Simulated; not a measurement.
The gradient vanishes at this geometry of [digermane]+ (point group D3d).

```xyz
8

Ge    -1.4019     0.1367    -0.0228
Ge     1.4019    -0.1367     0.0229
H     -1.5938    -0.1093    -1.5261
H     -1.4625     1.5803     0.4960
H     -1.7218    -1.0053     0.9522
H      1.4633    -1.5730    -0.5156
H      1.5922     0.0886     1.5296
H      1.7231     1.0185    -0.9359
```
Charge +1, spin multiplicity 2.

Question: Is this stationary point a minimum or a saddle point for PBE/def2-TZVP, unrestricted? Give the evidence from the Hessian.

Answer: Minimum. Harmonic wavenumbers (cm⁻¹): 91, 133, 229, 229, 269, 270, 622, 672, 806, 806, 812, 812 (the lowest ones). At this point <S²> = 0.75.
